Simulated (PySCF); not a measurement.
Several structures and their simulated spectra, in scrambled order.

A. `C#C[C@@H]1C[C@H]1O[Si](C)(O)O`
B. `InChI=1S/C5H5FO2/c6-4-1-2-5(4)8-3-7/h2-4H,1H2/t4-/m1/s1`
C. SMILES O=Cc1cc2occc2o1
D. `C=Cc1occ(C)p1`
E. SMILES O=Cc1cpccc1C1CC1

Spectrum 1. ¹H NMR (300 MHz, computed): δ 10.04 (s, 1H), 7.84 (m, 1H), 7.55 (s, 1H), 6.73 (m, 1H). ¹³C{¹H} NMR (computed): δ 183.1 (CH), 161.7 (C), 161.3 (C), 156.8 (C), 155.2 (CH), 108.2 (CH), 104.6 (CH).

Spectrum 2. ¹H NMR (300 MHz, computed): δ 11.27 (m, 1H), 10.19 (m, 1H), 9.43 (m, 1H), 8.32 (m, 1H), 2.52 (m, 1H), 1.17 (m, 2H), 0.75 (m, 2H). ¹³C{¹H} NMR (computed): δ 195.3 (CH), 172.3 (CH), 167.2 (CH), 152.8 (C), 142.8 (CH), 140.3 (C), 18.1 (CH), 10.2 (CH2).

Spectrum 3. ¹H NMR (300 MHz, computed): δ 8.12 (s, 1H), 6.32 (dq, J = 4.7, 1.6 Hz, 1H), 5.74 (m, 1H), 2.67 (m, 1H), 2.64 (m, 1H). ¹³C{¹H} NMR (computed): δ 162.7 (CH), 152.7 (C, d, J = 18.6 Hz), 129.1 (CH, d, J = 13.3 Hz), 93.0 (CH, d, J = 271.8 Hz), 35.7 (CH2, d, J = 20.6 Hz).

Spectrum 4. ¹H NMR (300 MHz, computed): δ 7.73 (m, 1H), 6.90 (m, 1H), 6.69 (m, 1H), 5.53 (m, 1H), 2.52 (m, 3H). ¹³C{¹H} NMR (computed): δ 206.5 (C), 149.6 (CH), 148.6 (C), 138.3 (CH), 120.3 (CH2), 14.5 (CH3).

Spectrum 5. ¹H NMR (300 MHz, computed): δ 3.89 (m, 1H), 2.12 (br s, 1H), 2.05 (br s, 1H), 1.31 (m, 1H), 1.15 (m, 1H), 1.02 (m, 1H), 0.82 (m, 1H), 0.03 (s, 3H). ¹³C{¹H} NMR (computed): δ 89.9 (C), 70.9 (CH), 57.3 (CH), 19.0 (CH2), 11.2 (CH), -3.9 (CH3).

PySCF 2.14 calculation with geometry from GFN2-xTB, NMR shieldings at PBE0/pcSseg-1/GIAO and couplings computed with B3LYP/pcJ-1 (spin–dipole term left out of most H,H and C,H couplings); gas phase, non-relativistic, one computed conformer, one averaged value for each set of equivalent atoms.

Scale: TMS for ¹H, ¹³C (reference shieldings calculated alike). Multiplet labels drop J under 1 Hz and among equivalent protons, and merge close values. Unscaled 3J(H,H) run several per cent high. Splittings of carbon signals by F and P are missing where no couplings were computed. Where no couplings were computed, multiplicities follow the n + 1 count of equivalent neighbours, and m marks all less simple cases (inequivalent or close neighbours, rings, F or P nearby). One-bond C–F couplings are unscaled and too large by tens of Hz. Shifts are as computed. Against solution values, carbons near 30 ppm lie about +3 ppm off and those near 130 ppm about +5 ppm. Of 1211 compounds with measured shifts, 218 miss one by over three times the rms of a fit or turn the order of signals round; such compounds aren't used in these exercises. OH and NH positions are gas-phase values without hydrogen bonding to other molecules.

Which spectrum belongs to which compound?

Results:

1–C, 2–E, 3–B, 4–D, 5–A.

- Spectrum 1 (C): 7 ¹³C signals; δC 183.1 is an aldehyde carbonyl carbon; δH 10.04 is the hydrogen on an aldehyde carbonyl carbon.
- Spectrum 2 (E): 8 ¹³C signals; δC 195.3 is an aldehyde carbonyl carbon; δC 18.1 is a three-membered-ring carbon.
- Spectrum 3 (B): 5 ¹³C signals; δC 162.7 is an ester carbonyl carbon; δC 152.7 is an alkene carbon bearing oxygen.
- Spectrum 4 (D): 6 ¹³C signals; δC 138.3 is an alkene CH; δC 120.3 is a terminal =CH2 carbon.
- Spectrum 5 (A): 6 ¹³C signals; δC 89.9 is an alkyne carbon; δC 70.9 is a terminal alkyne carbon.

Wall times: PBE0/pcSseg-1 NMR shielding (5 runs, 13 to 20 atoms), 33 s to 2.8 min each; B3LYP/pcJ-1 indirect spin-spin coupling (13 atoms), 91 s. They ran on one thread of Arm Neoverse N1 or Arm Neoverse V1 (where recorded). This isn't a like-for-like benchmark. Some hosts were shared, so the times are rough.
